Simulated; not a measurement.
One start relaxed at several levels (unnamed code in def2-TZVP with def2 ECPs; correlated levels with the program's default frozen cores; r2SCANh unrestricted, CAM-B3LYP unrestricted, MP2 restricted, CCSD(T) restricted): InH, multiplicity 1.

```xyz
2

In     0.5369     0.1836    -0.7836
H     -0.5369    -0.1836     0.7836
```
Charge 0, spin multiplicity 1.

MP2 started from a stationary point reached with r2SCANh/def2-TZVP with def2 ECPs; CCSD(T) started from a stationary point reached with r2SCANh/def2-TZVP with def2 ECPs. Bonds are judged by distance (1.2 times the sum of covalent radii, 1.32 for bridging hydrogen, 1.5 where pieces are held stiffly; atoms across a flat four-ring of two O, N, S or halogen bridges, and doubly bridged s-block atoms, are not joined).

| level | first stationary point | lowering from it (kcal/mol) | final structure | point group | In–H bonds (Å) | lowest mode (cm⁻¹) | rough cost (core-s, shared machine) |
|---|---|---|---|---|---|---|---|
| r2SCANh | minimum | 0.0 | same bonds | C∞v | 1.843 | 1477 | 20 |
| CAM-B3LYP | minimum | 0.0 | same bonds | C∞v | 1.841 | 1489 | 20 |
| MP2 | minimum | 0.0 | same bonds | C∞v | 1.824 | 1556 | 20 (from a pre-relaxed start) |
| CCSD(T) | minimum | 0.0 | same bonds | C∞v | 1.835 | 1512 | 50 (from a pre-relaxed start) |

No other multiplicity that converged ends lower. Spin–orbit coupling is left out, which matters for heavy atoms.
r2SCANh, CAM-B3LYP: At the end point <S²> = 0.00.
CCSD(T): Frozen orbitals beyond the core potentials: 4.
